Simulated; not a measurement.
SnH2Me(vinyl) (C₃H₈Sn), 12 atoms. Hardware: 4 threads of Intel Xeon on a shared host.

In the def2 sets Sn takes a core potential; there is no spin–orbit coupling. Correlated methods freeze 7 core orbitals; core or outer-core shells of Sn are correlated, in sets that lack core-valence functions.

(1) How many basis functions does each of these runs have, and roughly what does it cost? PBE-D4/def2-SVP, charge 0 singlet, relaxation, 22 steps; PBE0-D4/def2-SVP, charge 0 singlet, energy with a search over starts; PBE-D4/def2-TZVP, charge 0 singlet, energy, from earlier orbitals; LC-ωPBE/def2-TZVP, charge 0 singlet, energy, from earlier orbitals; BHLYP-D4/def2-TZVP, charge 0 singlet, energy, from earlier orbitals; LDA (SPW92)/def2-TZVP, charge 0 singlet, energy, from earlier orbitals; CCSD(T)/def2-TZVP, charge 0 singlet, energy, from earlier orbitals; B3LYP-D4/def2-TZVP, charge 0 singlet, energy, from earlier orbitals; PBE-D4/def2-SVP, charge 0 singlet, energy, from earlier orbitals; CAM-B3LYP-D4/def2-TZVP, charge 0 singlet, energy, from earlier orbitals; PBE0-D4/def2-TZVP, charge 1 doublet at the geometry of the charge 0 singlet, energy, from earlier orbitals; PBE0-D4/def2-SVP, charge 0 singlet, energy, from earlier orbitals.

Answers

(1) Other jobs shared the machine, so times can vary by a factor of up to 3. A dash marks memory too small to be measured apart from the calling script's.

| run | functions | fitting or Cholesky vectors | wall time | peak host memory (GiB) |
| --- | --- | --- | --- | --- |
| PBE-D4/def2-SVP, charge 0 singlet, energy, from earlier orbitals | 108 | 1229 | 3 s | – |
| LDA (SPW92)/def2-TZVP, charge 0 singlet, energy, from earlier orbitals | 191 | 1280 | 4.2 s | – |
| PBE0-D4/def2-SVP, charge 0 singlet, energy, from earlier orbitals | 108 | 1292 | 4.4 s | – |
| PBE-D4/def2-TZVP, charge 0 singlet, energy, from earlier orbitals | 191 | 1280 | 6.6 s | – |
| PBE0-D4/def2-SVP, charge 0 singlet, energy with a search over starts | 108 | 1292 | 7 s | – |
| BHLYP-D4/def2-TZVP, charge 0 singlet, energy, from earlier orbitals | 191 | 1499 | 7 s | – |
| B3LYP-D4/def2-TZVP, charge 0 singlet, energy, from earlier orbitals | 191 | 1324 | 7.6 s | – |
| LC-ωPBE/def2-TZVP, charge 0 singlet, energy, from earlier orbitals | 191 | 1280 | 8 s | – |
| CAM-B3LYP-D4/def2-TZVP, charge 0 singlet, energy, from earlier orbitals | 191 | 1324 | 9.5 s | – |
| PBE0-D4/def2-TZVP, charge 1 doublet at the geometry of the charge 0 singlet, energy, from earlier orbitals | 191 | 1353 | 15 s | 0.58 |
| PBE-D4/def2-SVP, charge 0 singlet, relaxation, 22 steps | 108 | 1229 | 85 s | – |
| CCSD(T)/def2-TZVP, charge 0 singlet, energy, from earlier orbitals | 191 | 1468 | 1.8 min | 2.6 |
